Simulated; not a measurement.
The cluster GeC5. Charge 0, multiplicity 1. Geometry PBE-D4/def2-SVP, basis def2-TZVP.

```csv
atom,x (Å),y (Å),z (Å)
Ge1,0.3151,-1.0924,-1.9923
C2,0.1391,-1.0233,-0.0668
C3,-0.1636,1.0707,0.2770
C4,-0.0487,-0.3345,1.0657
C5,0.0156,0.4857,-0.9137
C6,-0.2575,0.8938,1.6300
```

```tsv
run	HOMO (eV)	LUMO (eV)
A	-5.92	-3.96
B	-7.24	-3.27
C	-8.57	-2.10
D	-6.31	-4.08
E	-6.09	-4.15
```

Another isomer (singlet) lies 0.74 eV lower at PBE0-D4/def2-TZVP; other spin states weren't run for this one.

Problem. The runs used BLYP, CAM-B3LYP, PBE, PBE0, r2SCAN. Estimate which is which.

Solution. A BLYP (0 % exact exchange); B PBE0 (25 % exact exchange); C CAM-B3LYP (range-separated); D r2SCAN (0 % exact exchange); E PBE (0 % exact exchange). Exact exchange lowers occupied and raises empty levels; among semilocal functionals meta-GGAs tend to open the gap a little, and such runs are hard to tell apart. The gap grows from 1.94 eV (PBE) to 6.47 eV (CAM-B3LYP). The restricted singlet is unstable towards broken spin symmetry in Hartree–Fock (as tested in another run); at BLYP-D4/def2-TZVP, PBE0-D4/def2-TZVP, CAM-B3LYP-D4/def2-TZVP, r2SCAN-D4/def2-TZVP and others this wasn't settled.

Run times: 5 timed runs behind this (inputs of 6 atoms) took 1.7 to 3.7 s of wall time each (median 2.7 s), on 4 threads of Arm Neoverse V2. Of these: BLYP-D4/def2-TZVP single point, 1.7 s; r2SCAN-D4/def2-TZVP single point, 3.7 s. Each time covers all that its run computed. The hosts were shared with other jobs. The program was a development build.
